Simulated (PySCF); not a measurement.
A PySCF script (with the pyscf-properties extension) for the NMR shieldings of SMILES [B](O)(O)[GeH2][CH2][GeH3], CH9BGe2O2, on a GFN2-xTB geometry:

```python
import basis_set_exchange as bse
import numpy as np
from pyscf import gto, dft
from pyscf.prop import nmr

atoms = """
O    -2.298820    0.883489   -0.089203
B    -1.701545   -0.253895    0.310902
O    -1.879365   -0.838613    1.508522
Ge   -0.346660   -1.083845   -0.929906
C     1.212864    0.127671   -1.144824
Ge    1.874837    0.724573    0.594577
H    -2.908501    1.326011    0.506922
H    -2.474751   -0.434391    2.145382
H     0.203749   -2.402776   -0.458916
H    -0.795654   -1.395337   -2.339540
H     2.009820   -0.370670   -1.694986
H     0.908274    0.995927   -1.729332
H     0.805279    1.394779    1.404709
H     2.402196   -0.397623    1.429497
H     2.983862    1.732689    0.464284
"""
names = dict.fromkeys(["O", "B", "Ge", "C", "H"], "pcSseg-1")
basis = {el: gto.basis.parse(bse.get_basis(n, elements=[el], fmt="nwchem")) for el, n in names.items()}
mol = gto.M(atom=atoms, basis=basis, charge=0, verbose=0)
mf = dft.RKS(mol, xc="PBE0")
mf.grids.level = 2
mf.grids.alignment = dft.numint.BLKSIZE   # the property module wants whole blocks of grid points
mf.conv_tol = 1e-9
mf.kernel()

calc = nmr.RKS(mf)   # GIAO
C = mf.mo_coeff
Co = C[:, mf.mo_occ > 0]
resp = mf.gen_response(singlet=True, hermi=2)
def vind(x):   # induced exchange potential for any number of trial vectors
    d = np.einsum("pi,xij,qj->xpq", C, 2 * x.reshape(-1, C.shape[1], Co.shape[1]), Co, optimize=True)
    return np.einsum("xpq,pi,qj->xij", resp(d - d.transpose(0, 2, 1)), C, Co, optimize=True).ravel()
mo1, _ = nmr.rhf.solve_mo1(calc, with_cphf=vind)
sigma = calc.kernel(mo1)
for i, s in enumerate(sigma):   # ppm
    w = np.linalg.eigvalsh((s + s.T) / 2)
    print("%2d %-2s iso %8.1f  s11 %8.1f  s22 %8.1f  s33 %8.1f" % (i, mol.atom_pure_symbol(i), w.mean(), *w))
```

**Question.** What are the results?

**Answer.** 
```
 0 O  iso    195.4  s11     93.4  s22    240.3  s33    252.4
 1 B  iso     71.1  s11     54.6  s22     64.5  s33     94.1
 2 O  iso    189.9  s11     88.1  s22    234.1  s33    247.6
 3 Ge iso   1584.4  s11   1524.6  s22   1561.5  s33   1667.1
 4 C  iso    202.3  s11    194.4  s22    199.7  s33    212.8
 5 Ge iso   1554.7  s11   1472.9  s22   1491.4  s33   1699.8
 6 H  iso     27.6  s11     21.4  s22     22.9  s33     38.6
 7 H  iso     27.5  s11     21.4  s22     22.8  s33     38.4
 8 H  iso     28.3  s11     22.0  s22     23.2  s33     39.9
 9 H  iso     27.9  s11     21.0  s22     22.4  s33     40.2
10 H  iso     31.7  s11     25.0  s22     28.7  s33     41.3
11 H  iso     31.7  s11     25.5  s22     28.9  s33     40.7
12 H  iso     28.4  s11     20.9  s22     25.5  s33     38.8
13 H  iso     28.2  s11     21.5  s22     23.5  s33     39.7
14 H  iso     27.9  s11     20.8  s22     22.0  s33     40.8
```

These numbers come from an equivalent density-fitted implementation of the same equations, which agrees with the script to about 0.01 ppm for H and up to a few tenths of a ppm for heavy atoms, so last digits may differ.

Relativistic effects, spin–orbit coupling among them, are left out; they matter for Ge and for the light atoms bonded to it.

Size and cost of the density-fitted run: 195 basis functions, 63 s wall time on 1 thread of an Arm Neoverse N1, shared host; peak memory 0.83 GiB.
